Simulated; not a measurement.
## Nudged elastic band run: AlClH6OSi

Input file:

```yaml
crystal:
  periodic: [false, false, false]
  atoms:
    - { symbol: Si, position_ang: [0.711946, 0.40748, -0.032677] }
    - { symbol: Cl, position_ang: [0.802637, -0.415183, 1.8744] }
    - { symbol: H, position_ang: [2.071094, 0.86907, -0.350148] }
    - { symbol: H, position_ang: [-0.213511, 1.541358, -0.011716] }
    - { symbol: H, position_ang: [0.303432, -0.635075, -0.976062] }
    - { symbol: O, position_ang: [-2.417569, -0.645754, 0.640744] }
    - { symbol: Al, position_ang: [-3.943385, -1.185308, 0.118985] }
    - { symbol: H, position_ang: [-4.833914, -2.05891, 1.091612] }
    - { symbol: H, position_ang: [-4.384541, -0.772462, -1.336052] }
    - { symbol: H, position_ang: [-2.05869, -0.843417, 1.493317] }
basis:
  gaussian: { orbitals: "6-31G*" }
hamiltonian:
  xc: hf
neb:
  order_check: false
  images: 9
  f_tol: 0.05
  max_iterations: 60
  final_atoms:
    - { symbol: Si, position_ang: [-0.27178183, 0.18384458, -0.62783457] }
    - { symbol: Cl, position_ang: [-0.76721613, -0.26783498, 3.4968462] }
    - { symbol: H, position_ang: [0.88487764, -0.72194569, -0.51315981] }
    - { symbol: H, position_ang: [0.08260683, 1.49740035, -0.06372459] }
    - { symbol: H, position_ang: [-0.60677327, 0.35063973, -2.05590014] }
    - { symbol: O, position_ang: [-1.55277525, -0.4386688, 0.18859023] }
    - { symbol: Al, position_ang: [-3.09983197, -1.13578626, -0.00942039] }
    - { symbol: H, position_ang: [-3.64676209, -1.32758738, -1.47658164] }
    - { symbol: H, position_ang: [-3.87426232, -1.53632866, 1.29985371] }
    - { symbol: H, position_ang: [-1.11058262, -0.3419339, 2.27373399] }
  initial_path:
    images:
      - { positions_ang: [[0.711946, 0.40748, -0.032677], [0.802637, -0.415183, 1.8744], [2.071094, 0.86907, -0.350148], [-0.213511, 1.541358, -0.011716], [0.303432, -0.635075, -0.976062], [-2.417569, -0.645754, 0.640744], [-3.943385, -1.185308, 0.118985], [-4.833914, -2.05891, 1.091612], [-4.384541, -0.772462, -1.336052], [-2.05869, -0.843417, 1.493317]] }
      - { positions_ang: [[0.56750596, 0.33236786, -0.02757249], [0.65722006, -0.37755576, 1.99107892], [1.92665454, 0.71331907, -0.38761861], [-0.31414216, 1.48583607, -0.07783625], [0.10033361, -0.72925767, -0.89913775], [-2.30736025, -0.52533902, 0.64812184], [-3.79517631, -1.13528911, 0.07722769], [-4.45640831, -2.11613564, 0.73192589], [-4.43346936, -0.67935123, -1.09793414], [-1.90765877, -0.70679559, 1.55414789]] }
      - { positions_ang: [[0.42306593, 0.25725573, -0.02246798], [0.51180312, -0.33992851, 2.10775784], [1.78221507, 0.55756814, -0.42508922], [-0.41477332, 1.43031415, -0.1439565], [-0.10276477, -0.82344034, -0.82221351], [-2.1971515, -0.40492403, 0.65549968], [-3.64696763, -1.08527021, 0.03547039], [-4.07890262, -2.17336128, 0.37223979], [-4.48239772, -0.58624047, -0.85981629], [-1.75662755, -0.57017417, 1.61497879]] }
      - { positions_ang: [[0.27862589, 0.18214359, -0.01736346], [0.36638617, -0.30230127, 2.22443676], [1.63777561, 0.40181722, -0.46255982], [-0.51540448, 1.37479222, -0.21007675], [-0.30586316, -0.91762301, -0.74528926], [-2.08694275, -0.28450905, 0.66287752], [-3.49875894, -1.03525132, -0.00628692], [-3.70139694, -2.23058692, 0.01255368], [-4.53132608, -0.4931297, -0.62169843], [-1.60559632, -0.43355276, 1.67580968]] }
      - { positions_ang: [[0.13418585, 0.10703146, -0.01225895], [0.22096923, -0.26467403, 2.34111569], [1.49333614, 0.24606629, -0.50003043], [-0.61603564, 1.31927029, -0.276197], [-0.50896155, -1.01180568, -0.66836502], [-1.976734, -0.16409406, 0.67025536], [-3.35055025, -0.98523242, -0.04804422], [-3.32389125, -2.28781256, -0.34713243], [-4.58025444, -0.40001893, -0.38358057], [-1.4545651, -0.29693135, 1.73664057]] }
      - { positions_ang: [[-0.01025419, 0.03191932, -0.00715444], [0.07555229, -0.22704678, 2.45779461], [1.34889668, 0.09031536, -0.53750104], [-0.7166668, 1.26374837, -0.34231725], [-0.71205994, -1.10598835, -0.59144077], [-1.86652525, -0.04367908, 0.67763321], [-3.20234157, -0.93521353, -0.08980153], [-2.94638556, -2.3450382, -0.70681854], [-4.6291828, -0.30690817, -0.14546272], [-1.30353387, -0.16030994, 1.79747147]] }
      - { positions_ang: [[-0.06255972, 0.06230437, -0.13129047], [-0.0930014, -0.23520442, 2.66560493], [1.25609287, -0.07213685, -0.53263279], [-0.55681208, 1.31047876, -0.28659872], [-0.6910026, -0.81466273, -0.88433264], [-1.80377525, -0.12267702, 0.57982461], [-3.18183965, -0.97532808, -0.0737253], [-3.08646087, -2.14154804, -0.86077116], [-4.4781987, -0.55279227, 0.14360057], [-1.26494362, -0.19663473, 1.89272397]] }
      - { positions_ang: [[-0.11486524, 0.09268943, -0.25542649], [-0.26155508, -0.24336206, 2.87341524], [1.16328906, -0.23458906, -0.52776455], [-0.39695735, 1.35720916, -0.23088019], [-0.66994527, -0.52333712, -1.17722452], [-1.74102525, -0.20167497, 0.48201602], [-3.16133773, -1.01544262, -0.05764907], [-3.22653617, -1.93805787, -1.01472378], [-4.3272146, -0.79867636, 0.43266386], [-1.22635337, -0.23295952, 1.98797648]] }
      - { positions_ang: [[-0.16717077, 0.12307448, -0.37956252], [-0.43010876, -0.2515197, 3.08122556], [1.07048526, -0.39704127, -0.5228963], [-0.23710262, 1.40393956, -0.17516165], [-0.64888794, -0.2320115, -1.47011639], [-1.67827525, -0.28067291, 0.38420742], [-3.14083581, -1.05555717, -0.04157284], [-3.36661148, -1.73456771, -1.1686764], [-4.17623051, -1.04456046, 0.72172714], [-1.18776312, -0.26928431, 2.08322898]] }
      - { positions_ang: [[-0.2194763, 0.15345953, -0.50369855], [-0.59866245, -0.25967734, 3.28903588], [0.97768145, -0.55949348, -0.51802805], [-0.0772479, 1.45066996, -0.11944312], [-0.6278306, 0.05931411, -1.76300826], [-1.61552525, -0.35967086, 0.28639883], [-3.12033389, -1.09567171, -0.02549662], [-3.50668678, -1.53107755, -1.32262902], [-4.02524641, -1.29044456, 1.01079043], [-1.14917287, -0.3056091, 2.17848148]] }
      - { positions_ang: [[-0.27178183, 0.18384458, -0.62783457], [-0.76721613, -0.26783498, 3.4968462], [0.88487764, -0.72194569, -0.51315981], [0.08260683, 1.49740035, -0.06372459], [-0.60677327, 0.35063973, -2.05590014], [-1.55277525, -0.4386688, 0.18859023], [-3.09983197, -1.13578626, -0.00942039], [-3.64676209, -1.32758738, -1.47658164], [-3.87426232, -1.53632866, 1.29985371], [-1.11058262, -0.3419339, 2.27373399]] }
```

Command:

```bash
$ dft run input.yaml --threads 1 --pin off --max-ram 2048MiB --backend cpu --events-out ev --progress --plain --runs-dir out
```

Output, in part (warnings, iteration lines):

```
NEB end point (image 0): max|allowed force component| = 6.000e-3 eV/Å (the criterion of neb.relax_end_points is 1.000e-2)
NEB end point (image 10): max|allowed force component| = 1.858e-2 eV/Å (the criterion of neb.relax_end_points is 1.000e-2)
NEB iter   1: max|band force component| = 1.193e1 eV/Å  barrier→ = 5.6979 eV  barrier← = 5.8683 eV  Δτ_max = 0.2000 Å  (378 SCF iters)
NEB iter   2: max|band force component| = 4.952e0 eV/Å  barrier→ = 2.8198 eV  barrier← = 2.9902 eV  Δτ_max = 0.2000 Å  (276 SCF iters)
NEB iter   3: max|band force component| = 9.483e0 eV/Å  barrier→ = 1.9662 eV  barrier← = 2.1366 eV  Δτ_max = 0.1015 Å  (279 SCF iters)
NEB iter   4: max|band force component| = 2.634e0 eV/Å  barrier→ = 1.6868 eV  barrier← = 1.8572 eV  Δτ_max = 0.1996 Å  (277 SCF iters)
NEB iter   5: max|band force component| = 1.098e0 eV/Å  barrier→ = 1.5098 eV  barrier← = 1.6802 eV  Δτ_max = 0.1965 Å  (274 SCF iters)
NEB iter   6: max|band force component| = 1.005e0 eV/Å  barrier→ = 1.4054 eV  barrier← = 1.5758 eV  Δτ_max = 0.1299 Å  (278 SCF iters)
NEB iter   7: max|band force component| = 6.625e-1 eV/Å  barrier→ = 1.3103 eV  barrier← = 1.4807 eV  Δτ_max = 0.2000 Å  (275 SCF iters)
NEB iter   8: max|band force component| = 1.490e0 eV/Å  barrier→ = 1.3272 eV  barrier← = 1.4976 eV  CI = image 6  Δτ_max = 0.1999 Å  (274 SCF iters)
NEB iter   9: max|band force component| = 1.008e0 eV/Å  barrier→ = 1.4304 eV  barrier← = 1.6008 eV  CI = image 6  Δτ_max = 0.2000 Å  (276 SCF iters)
NEB iter  10: max|band force component| = 1.401e0 eV/Å  barrier→ = 1.3740 eV  barrier← = 1.5444 eV  CI = image 6  Δτ_max = 0.1008 Å  (280 SCF iters)
NEB iter  11: max|band force component| = 1.359e0 eV/Å  barrier→ = 1.3214 eV  barrier← = 1.4918 eV  CI = image 6  Δτ_max = 0.1002 Å  (279 SCF iters)
NEB iter  12: max|band force component| = 1.142e0 eV/Å  barrier→ = 1.1942 eV  barrier← = 1.3646 eV  CI = image 6  Δτ_max = 0.2000 Å  (267 SCF iters)
NEB iter  13: max|band force component| = 1.040e0 eV/Å  barrier→ = 1.1786 eV  barrier← = 1.3490 eV  CI = image 6  Δτ_max = 0.2000 Å  (276 SCF iters)
NEB iter  14: max|band force component| = 7.910e-1 eV/Å  barrier→ = 1.1338 eV  barrier← = 1.3042 eV  CI = image 6  Δτ_max = 0.2000 Å  (274 SCF iters)
NEB iter  15: max|band force component| = 7.841e-1 eV/Å  barrier→ = 1.1461 eV  barrier← = 1.3165 eV  CI = image 6  Δτ_max = 0.2000 Å  (262 SCF iters)
NEB iter  16: max|band force component| = 1.434e0 eV/Å  barrier→ = 1.1833 eV  barrier← = 1.3537 eV  CI = image 6  Δτ_max = 0.1002 Å  (276 SCF iters)
NEB iter  17: max|band force component| = 1.096e0 eV/Å  barrier→ = 1.1654 eV  barrier← = 1.3358 eV  CI = image 6  Δτ_max = 0.1004 Å  (269 SCF iters)
NEB iter  18: max|band force component| = 6.689e-1 eV/Å  barrier→ = 1.1274 eV  barrier← = 1.2979 eV  CI = image 6  Δτ_max = 0.1007 Å  (273 SCF iters)
NEB iter  19: max|band force component| = 5.806e-1 eV/Å  barrier→ = 1.0992 eV  barrier← = 1.2697 eV  CI = image 6  Δτ_max = 0.1004 Å  (274 SCF iters)
NEB iter  20: max|band force component| = 5.526e-1 eV/Å  barrier→ = 1.0868 eV  barrier← = 1.2573 eV  CI = image 6  Δτ_max = 0.1008 Å  (281 SCF iters)
NEB iter  21: max|band force component| = 5.876e-1 eV/Å  barrier→ = 1.0804 eV  barrier← = 1.2508 eV  CI = image 6  Δτ_max = 0.0505 Å  (281 SCF iters)
NEB iter  22: max|band force component| = 4.223e-1 eV/Å  barrier→ = 1.0780 eV  barrier← = 1.2484 eV  CI = image 6  Δτ_max = 0.0501 Å  (278 SCF iters)
NEB iter  23: max|band force component| = 3.265e-1 eV/Å  barrier→ = 1.0762 eV  barrier← = 1.2466 eV  CI = image 6  Δτ_max = 0.0507 Å  (279 SCF iters)
NEB iter  24: max|band force component| = 3.189e-1 eV/Å  barrier→ = 1.0789 eV  barrier← = 1.2493 eV  CI = image 6  Δτ_max = 0.0251 Å  (263 SCF iters)
NEB iter  25: max|band force component| = 3.338e-1 eV/Å  barrier→ = 1.0810 eV  barrier← = 1.2514 eV  CI = image 6  Δτ_max = 0.0251 Å  (244 SCF iters)
NEB iter  26: max|band force component| = 2.644e-1 eV/Å  barrier→ = 1.0798 eV  barrier← = 1.2502 eV  CI = image 6  Δτ_max = 0.0502 Å  (253 SCF iters)
NEB iter  27: max|band force component| = 1.463e-1 eV/Å  barrier→ = 1.0766 eV  barrier← = 1.2470 eV  CI = image 6  Δτ_max = 0.0501 Å  (276 SCF iters)
NEB iter  28: max|band force component| = 3.333e-1 eV/Å  barrier→ = 1.0759 eV  barrier← = 1.2463 eV  CI = image 6  Δτ_max = 0.0251 Å  (256 SCF iters)
NEB iter  29: max|band force component| = 1.833e-1 eV/Å  barrier→ = 1.0743 eV  barrier← = 1.2447 eV  CI = image 6  Δτ_max = 0.0251 Å  (238 SCF iters)
NEB iter  30: max|band force component| = 1.406e-1 eV/Å  barrier→ = 1.0741 eV  barrier← = 1.2445 eV  CI = image 6  Δτ_max = 0.0125 Å  (243 SCF iters)
NEB iter  31: max|band force component| = 9.160e-2 eV/Å  barrier→ = 1.0738 eV  barrier← = 1.2442 eV  CI = image 6  Δτ_max = 0.0125 Å  (223 SCF iters)
NEB iter  32: max|band force component| = 9.532e-2 eV/Å  barrier→ = 1.0736 eV  barrier← = 1.2441 eV  CI = image 6  Δτ_max = 0.0125 Å  (222 SCF iters)
NEB iter  33: max|band force component| = 9.533e-2 eV/Å  barrier→ = 1.0733 eV  barrier← = 1.2437 eV  CI = image 6  Δτ_max = 0.0125 Å  (222 SCF iters)
NEB iter  34: max|band force component| = 8.874e-2 eV/Å  barrier→ = 1.0728 eV  barrier← = 1.2433 eV  CI = image 6  Δτ_max = 0.0250 Å  (224 SCF iters)
NEB iter  35: max|band force component| = 8.593e-2 eV/Å  barrier→ = 1.0723 eV  barrier← = 1.2427 eV  CI = image 6  Δτ_max = 0.0250 Å  (228 SCF iters)
NEB iter  36: max|band force component| = 7.712e-2 eV/Å  barrier→ = 1.0719 eV  barrier← = 1.2423 eV  CI = image 6  Δτ_max = 0.0250 Å  (229 SCF iters)
NEB iter  37: max|band force component| = 9.552e-2 eV/Å  barrier→ = 1.0716 eV  barrier← = 1.2420 eV  CI = image 6  Δτ_max = 0.0250 Å  (229 SCF iters)
NEB iter  38: max|band force component| = 1.781e-1 eV/Å  barrier→ = 1.0713 eV  barrier← = 1.2417 eV  CI = image 6  Δτ_max = 0.0251 Å  (237 SCF iters)
NEB iter  39: max|band force component| = 2.379e-1 eV/Å  barrier→ = 1.0721 eV  barrier← = 1.2425 eV  CI = image 6  Δτ_max = 0.0125 Å  (235 SCF iters)
NEB iter  40: max|band force component| = 2.620e-1 eV/Å  barrier→ = 1.0721 eV  barrier← = 1.2426 eV  CI = image 6  Δτ_max = 0.0250 Å  (230 SCF iters)
NEB iter  41: max|band force component| = 2.747e-1 eV/Å  barrier→ = 1.0730 eV  barrier← = 1.2434 eV  CI = image 6  Δτ_max = 0.0251 Å  (241 SCF iters)
NEB iter  42: max|band force component| = 2.515e-1 eV/Å  barrier→ = 1.0729 eV  barrier← = 1.2433 eV  CI = image 6  Δτ_max = 0.0250 Å  (232 SCF iters)
NEB iter  43: max|band force component| = 2.458e-1 eV/Å  barrier→ = 1.0710 eV  barrier← = 1.2414 eV  CI = image 6  Δτ_max = 0.0252 Å  (229 SCF iters)
NEB iter  44: max|band force component| = 2.664e-1 eV/Å  barrier→ = 1.0700 eV  barrier← = 1.2404 eV  CI = image 6  Δτ_max = 0.0126 Å  (241 SCF iters)
NEB iter  45: max|band force component| = 2.738e-1 eV/Å  barrier→ = 1.0693 eV  barrier← = 1.2397 eV  CI = image 6  Δτ_max = 0.0251 Å  (231 SCF iters)
NEB iter  46: max|band force component| = 2.521e-1 eV/Å  barrier→ = 1.0693 eV  barrier← = 1.2397 eV  CI = image 6  Δτ_max = 0.0505 Å  (234 SCF iters)
NEB iter  47: max|band force component| = 3.075e-1 eV/Å  barrier→ = 1.0686 eV  barrier← = 1.2390 eV  CI = image 6  Δτ_max = 0.0251 Å  (262 SCF iters)
NEB iter  48: max|band force component| = 2.735e-1 eV/Å  barrier→ = 1.0687 eV  barrier← = 1.2391 eV  CI = image 6  Δτ_max = 0.0251 Å  (244 SCF iters)
NEB iter  49: max|band force component| = 1.717e-1 eV/Å  barrier→ = 1.0687 eV  barrier← = 1.2391 eV  CI = image 6  Δτ_max = 0.0250 Å  (245 SCF iters)
NEB iter  50: max|band force component| = 1.484e-1 eV/Å  barrier→ = 1.0686 eV  barrier← = 1.2391 eV  CI = image 6  Δτ_max = 0.0250 Å  (247 SCF iters)
NEB iter  51: max|band force component| = 1.248e-1 eV/Å  barrier→ = 1.0687 eV  barrier← = 1.2391 eV  CI = image 6  Δτ_max = 0.0250 Å  (244 SCF iters)
NEB iter  52: max|band force component| = 1.122e-1 eV/Å  barrier→ = 1.0688 eV  barrier← = 1.2392 eV  CI = image 6  Δτ_max = 0.0250 Å  (226 SCF iters)
NEB iter  53: max|band force component| = 1.112e-1 eV/Å  barrier→ = 1.0687 eV  barrier← = 1.2391 eV  CI = image 6  Δτ_max = 0.0250 Å  (223 SCF iters)
NEB iter  54: max|band force component| = 1.027e-1 eV/Å  barrier→ = 1.0686 eV  barrier← = 1.2390 eV  CI = image 6  Δτ_max = 0.0250 Å  (217 SCF iters)
NEB iter  55: max|band force component| = 1.155e-1 eV/Å  barrier→ = 1.0684 eV  barrier← = 1.2388 eV  CI = image 6  Δτ_max = 0.0125 Å  (230 SCF iters)
NEB iter  56: max|band force component| = 1.003e-1 eV/Å  barrier→ = 1.0683 eV  barrier← = 1.2387 eV  CI = image 6  Δτ_max = 0.0125 Å  (220 SCF iters)
NEB iter  57: max|band force component| = 1.002e-1 eV/Å  barrier→ = 1.0682 eV  barrier← = 1.2386 eV  CI = image 6  Δτ_max = 0.0063 Å  (219 SCF iters)
NEB iter  58: max|band force component| = 9.695e-2 eV/Å  barrier→ = 1.0682 eV  barrier← = 1.2386 eV  CI = image 6  Δτ_max = 0.0063 Å  (215 SCF iters)
NEB iter  59: max|band force component| = 8.304e-2 eV/Å  barrier→ = 1.0683 eV  barrier← = 1.2387 eV  CI = image 6  Δτ_max = 0.0125 Å  (216 SCF iters)
NEB iter  60: max|band force component| = 7.780e-2 eV/Å  barrier→ = 1.0688 eV  barrier← = 1.2392 eV  CI = image 6  Δτ_max = 0.0250 Å  (221 SCF iters)
Error: NEB band did not converge after 60 iterations: max|band force component| = 7.78e-2 eV/Å (threshold 5.0e-2); raise `neb.max_iterations` in a new run, which can start from the last band evaluated (`neb.initial_path`, with `crystal.atoms` and `neb.final_atoms` set to its first and last images), …
```

It did not converge within its limit. The band didn't meet its force threshold, so its energies are provisional: the largest band force was still 0.08 eV/Å, and over the last iterations the top stayed at 1.07 eV. Neighbouring images lie up to 1.7 Å apart, so the band is torn or far too coarse. The orbitals stay closed-shell, which can raise the energy where a bond breaks towards radicals; this wasn't checked here.

Final band (atoms are numbered from 1 in the order of the input):

```
image  path coordinate (Å)  energy (eV)  Si1–Cl2 (Å)  O6–H10 (Å)  Si1–O6 (Å)
    0                 0.00         0.00         2.08        0.95        3.37
    1                 1.69         0.02         2.08        0.95        3.62
    2                 3.37         0.07         2.07        0.94        4.13
    3                 5.06         0.10         2.07        0.94        4.37
    4                 6.76         0.03         2.08        0.95        3.31
    5                 8.47         0.32         2.09        0.94        3.06
    6                10.17         1.07         2.40        0.96        1.88
    7                10.87         0.92         2.96        1.02        1.77
    8                11.56         0.14         3.25        1.68        1.66
    9                12.26        -0.15         3.83        2.05        1.65
   10                12.96        -0.17         4.18        2.13        1.64
```

Run time: 26 min on 1 thread of Arm Neoverse N1, on a shared host, peak memory 0.17 GiB.
